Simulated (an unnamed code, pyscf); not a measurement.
`[NH][NH2]` [doublet] -> `[NH][NH2]` [doublet], a hydrogen shift on the doublet surface: H–N broken, H–N formed. It gives the same radical back, so the reaction energy is zero at every level. PySCF, gas phase, ωB97X-D3(BJ)/def2-SVP geometries. Wave-function energies: unnamed code, frozen core, RHF or UHF references. In kJ/mol, from the reactant's lowest minimum found.

Cost: rough CPU time of the saddle's run relative to CCSD(T)/cc-pV(D+d)Z, from one job on a shared machine, with the HF step and its search for lower states.

| level | barrier | reaction energy | cost |
|---|---|---|---|
| ωB97X-D3(BJ)/def2-TZVP | 216.25 | 0.00 | – |
| B3LYP-D3(BJ)/def2-TZVP | 218.28 | 0.00 | – |
| CCSD(T)/cc-pV(D+d)Z | 197.12 | 0.00 | 1 |
| CCSDT(Q)/cc-pV(D+d)Z | … | 0.00 | 28 |
| CCSD(T)/cc-pV(T+d)Z | 204.18 | 0.00 | 6 |
| CCSD(T)/cc-pV(Q+d)Z | … | 0.00 | – |

**Question.** What belongs in the gaps?

**Answer.** 
- CCSDT(Q)/cc-pV(D+d)Z, barrier: 196.07
- CCSD(T)/cc-pV(Q+d)Z, barrier: 207.75

In cc-pV(D+d)Z, going from CCSD(T) to CCSDT(Q) shifts the barrier by -1.05 and the reaction energy by 0.00 kJ/mol. With HF in the quadruple-zeta basis and the correlation energy extrapolated as X⁻³ from X = 3, 4, CCSD(T) gives 209.10 and 0.00; adding the double-zeta shift gives ΔE‡ = 208.05 and ΔE = 0.00 kJ/mol, without core correlation, relativity or geometry relaxation at these levels. One saddle was located; it need not be the lowest between these sides.
